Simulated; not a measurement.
Reactions of C$_{2}$H$_{5}$NSi (`[SiH3]C1=CN1`).

Gas-phase electronic energies from the program, PBE0-D4/def2-TZVP geometries. CBS: MP2 limit from def2 TZ/QZ plus the TZ coupled-cluster correction, frozen cores. This one scheme is used for every species. Elements past krypton have def2 core potentials. For Sn outer-core shells are correlated without core-valence functions, which leaves a few kJ/mol of doubt a bond. Each species was taken in one conformer, which may not be the lowest.

| reaction | HF/CBS(def2) (kJ/mol) |
| --- | --- |
| `[SiH3]C1=CN1` + `O[SiH2]S[SiH2]F` → `O[SiH2]S[SiH2][SiH3]` + `FC1=CN1` | 284 |
| `[SiH3]C1=CN1` + `[OH][SnH2][Cl]` → `[SiH3][O][SnH2][Cl]` + `C1=CN1` | -91 |
| `[SiH3]C1=CN1` → `CC1=N[SiH2]1` | -218 |
| `[SiH3]C1=CN1` → `[SiH3]C1=NC1` | -140 |
| `[SiH3]C1=CN1` → `[SiH3]C1C=N1` | -108 |
| `[SiH3]C1=CN1` + H₂O → `OC1=CN1` + SiH₄ | 76 |
| `[SiH3]C1=CN1` → `C#C[SiH2]N` | -312 |
| `[SiH3]C1=CN1` + `NC(O)(F)F` → `NC(F)(F)[SiH3]` + `OC1=CN1` | 127 |
| `[SiH3]C1=CN1` + `COCS` → `COCS[SiH3]` + `C1=CN1` | -19 |
| `[SiH3]C1=CN1` → `N=C1C[SiH2]1` | -120 |

Q: Give the CCSD(T)/CBS values in the same order. (Best estimate.)

A: The calculation gave: 265, -73, -209, -124, -98, 94, -282, 112, -26, -121 kJ/mol.

Largest T1 diagnostic: 0.015, for `CC1=N[SiH2]1`.

Wall-clock times of runs on species here (3 to 13 atoms): PBE0-D4/def2-TZVP relaxation (19 runs), 0.8 to 79 s each; PBE0-D4/def2-TZVP vibrational analysis (16 runs), 0.8 s to 2.8 min each. They ran on 2 to 4 threads of various AMD EPYC, Arm Neoverse and Intel Xeon processors (where recorded). Some hosts were shared with other jobs. The program was a development build.
